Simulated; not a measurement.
Reaction (ligand exchange at the Si–N bond): `O[SiH2]N[SiH2][AlH2]` + `C[SeH]` → `C[Se][SiH2]O` + `N[SiH2][AlH2]`

Program: an electronic-structure code. Geometries: PBE0-D4/def2-TZVP. ΔE: electronic, gas phase. CCSD(T)/CBS is the MP2 limit (def2-TZVPP, def2-QZVPP) plus CCSD(T) − MP2 in def2-TZVPP, frozen cores. Functionals use def2-TZVPP. B3LYP here is the variant with VWN-RPA as its local correlation; programs differ in this. For Se outer-core shells are correlated without core-valence functions, which leaves a few kJ/mol of doubt a bond. Scalar relativity is left out up to krypton. Each species was taken in one conformer, which may not be the lowest.

```csv
level,ΔE (kcal/mol),difference from CCSD(T)/CBS
PBE-D4,0.7,-1.9
B3LYP-D4,3.1,0.5
B2PLYP,3.3,0.7
PBE,0.6,-2.0
r2SCAN,2.0,-0.6
B3LYP,3.1,0.5
CCSD/def2-TZVPP,4.2,1.6
HF/def2-QZVPP,5.3,2.7
HF/CBS(def2),5.3,2.7
MP2/CBS(def2),1.7,-0.9
CCSD(T)/CBS,2.6,0
```

Largest T1 diagnostic among the species: 0.012.

In def2-TZVPP, CCSD(T) changes the Hartree–Fock value by −1.1 kcal/mol (the triples alone add −0.3 kcal/mol) and MP2 changes it by −2.0 kcal/mol.

CCSD(T)/CBS has its own doubt, a few kJ/mol and more with outer-core shells, so smaller differences from it don't rank the levels.

Wall-clock times of runs on species here (6 to 13 atoms): PBE-D4/def2-TZVPP single point (4 runs), 1.6 to 3.5 s each; CCSD(T)/def2-TZVPP single point (4 runs), 17 s to 4.4 min each. They ran on 2 to 4 threads of various AMD EPYC and Arm Neoverse processors (where recorded). Some hosts were shared, so the times are rough. The program was a development build.
